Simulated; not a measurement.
Species: Fm XLIII. Configuration: [Kr] 4d10 4f12.

Method: scalar-relativistic Kohn-Sham, PBE, spin-polarised, spherical densities, finite nucleus; open shells are filled with parallel spins first (spin-orbit coupling, left out, can overturn this in heavy ions); Fermi nuclear charge, rms radius 5.89 fm (estimated from 0.836 A^(1/3) + 0.57 fm); computed with a radial shooting solver on a logarithmic mesh with Libxc functionals.

Energy parts (hartree):
total: -33712.5366
kinetic: 41375.5890
electron-nucleus: -83335.8264
Hartree: 8733.7025
exchange-correlation: -486.0017

Orbitals (lengths in bohr, moments of r in powers of bohr; r(max) is where P^2 peaks):
orbital  occ.  eigenvalue (hartree)    r(max)
1s up       1             -5298.188  0.006920
1s down     1             -5298.188  0.006920
2s up       1             -1070.869   0.04224
2s down     1             -1070.864   0.04224
2p up       3             -872.3748   0.03706
2p down     3             -872.3706   0.03706
3s up       1             -319.4178    0.1202
3s down     1             -319.3094    0.1202
3p up       3             -265.2294    0.1250
3p down     3             -265.1101    0.1250
3d up       5             -224.3497    0.1026
3d down     5             -224.2562    0.1026
4s up       1             -124.2477    0.2643
4s down     1             -124.0878    0.2643
4p up       3             -106.1172    0.2853
4p down     3             -105.9715    0.2853
4d up       5             -90.28175    0.2856
4d down     5             -90.13758    0.2857
4f up       7             -74.77770    0.2404
4f down     5             -74.60824    0.2406
5s up       0             -63.97277    0.5077
5s down     0             -63.90085    0.5081
5p up       0             -56.80974    0.5522
5p down     0             -56.74861    0.5526

The highest occupied level is 4f down at -2030.2 eV. For comparison, the ionisation energy in NIST's Atomic Spectra Database is 1940 eV (theoretical). In exact Kohn-Sham theory the highest level is minus the ionisation energy, but local and semilocal functionals leave it too shallow, through self-interaction and a potential that decays too fast; potentials with the right tail come closer. The density falls to 0.001 e/bohr^3 at r = 0.94 bohr. The spin density at the nucleus is -65.7 e/bohr^3 (1s 0.1, 2s -14.2, 3s -130.3, 4s 78.7). Spin moment in Bohr magnetons: 2. The electron density at the nucleus is 1.365e+07 e/bohr^3 (large components only). Summed over all electrons, <r^2> = 3.308 bohr^2, which gives a Langevin (diamagnetic) susceptibility term of -2.62 x 10^-6 cm^3/mol.

The run behind this took 0.23 s on one thread (processor not recorded).
